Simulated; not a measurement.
Tm+, 68 electrons, occupied as [Xe] 4f13 6s1 (the NIST ground configuration).

Calculated with a radial shooting solver on a logarithmic mesh with Libxc functionals: Dirac Kohn-Sham, LDA (Slater exchange, Perdew-Wang correlation), spin-unpolarised, spherical densities, finite nucleus; open shells fill j = l - 1/2 first; Fermi nuclear charge, rms radius 5.2256 fm.

Energy parts (eV):
part                      energy
total                 -369313.00
kinetic                408731.04
electron-nucleus      -915114.91
Hartree                144640.56
exchange-correlation    -7569.70

Orbitals (lengths in bohr, moments of r in powers of bohr; <r^-3> diverges for s and p1/2; r(max) is where P^2 peaks):
| orbital | occ. | eigenvalue (eV) | <r> | <r^-3> | <r^2> | r(max) | small-component weight |
|---|---|---|---|---|---|---|---|
| 1s1/2 | 2 | -59157.06 | 0.02003 | - | 0.0005493 | 0.01262 | 6.68e-02 |
| 2s1/2 | 2 | -9982.085 | 0.08436 | - | 0.008468 | 0.07213 | 1.49e-02 |
| 2p1/2 | 2 | -9519.703 | 0.07010 | - | 0.006093 | 0.05404 | 1.50e-02 |
| 2p3/2 | 4 | -8540.652 | 0.07749 | 12810 | 0.007308 | 0.06036 | 1.38e-02 |
| 3s1/2 | 2 | -2247.929 | 0.2207 | - | 0.05583 | 0.2037 | 4.83e-03 |
| 3p1/2 | 2 | -2043.641 | 0.2104 | - | 0.05155 | 0.1913 | 4.78e-03 |
| 3p3/2 | 4 | -1836.980 | 0.2243 | 2810 | 0.05835 | 0.2045 | 4.42e-03 |
| 3d3/2 | 4 | -1486.588 | 0.1974 | 480.1 | 0.04580 | 0.1610 | 4.30e-03 |
| 3d5/2 | 6 | -1441.377 | 0.2017 | 417.9 | 0.04769 | 0.1647 | 4.20e-03 |
| 4s1/2 | 2 | -447.5500 | 0.4981 | - | 0.2805 | 0.4649 | 1.56e-03 |
| 4p1/2 | 2 | -365.3654 | 0.5063 | - | 0.2922 | 0.4664 | 1.48e-03 |
| 4p3/2 | 4 | -318.5162 | 0.5385 | 636.5 | 0.3304 | 0.4947 | 1.34e-03 |
| 4d3/2 | 4 | -182.9160 | 0.5654 | 93.31 | 0.3717 | 0.4961 | 1.16e-03 |
| 4d5/2 | 6 | -174.3938 | 0.5769 | 79.67 | 0.3868 | 0.5053 | 1.12e-03 |
| 5s1/2 | 2 | -60.2282 | 1.231 | - | 1.709 | 1.091 | 3.14e-04 |
| 5p1/2 | 2 | -37.9763 | 1.391 | - | 2.209 | 1.191 | 2.44e-04 |
| 5p3/2 | 4 | -32.1983 | 1.508 | 76.42 | 2.599 | 1.282 | 2.08e-04 |
| 4f5/2 | 6 | -10.6928 | 0.7944 | 11.78 | 0.8714 | 0.4923 | 6.74e-04 |
| 4f7/2 | 7 | -9.4934 | 0.8168 | 11.18 | 0.9334 | 0.4979 | 6.54e-04 |
| 6s1/2 | 1 | -9.4392 | 3.542 | - | 14.13 | 3.081 | 3.81e-05 |

The highest occupied level is 6s1/2 at -9.439 eV. The electron density at the nucleus is 9.458e+05 e/bohr^3. For comparison, the ionisation energy in NIST's Atomic Spectra Database is 12.07 eV (semi-empirical). In exact Kohn-Sham theory the highest level is minus the ionisation energy, but local and semilocal functionals leave it too shallow, through self-interaction and a potential that decays too fast; potentials with the right tail come closer. Summed over all electrons, <r^2> = 51.38 bohr^2, which gives a Langevin (diamagnetic) susceptibility term of -40.7 x 10^-6 cm^3/mol. The density falls to 0.001 e/bohr^3 at r = 4.34 bohr.

Beside tabulated values, note that spin-unpolarised runs miss the spin-polarisation part of the exchange energy of open shells.

Cost: the run behind this took 0.27 s on one thread (processor not recorded).
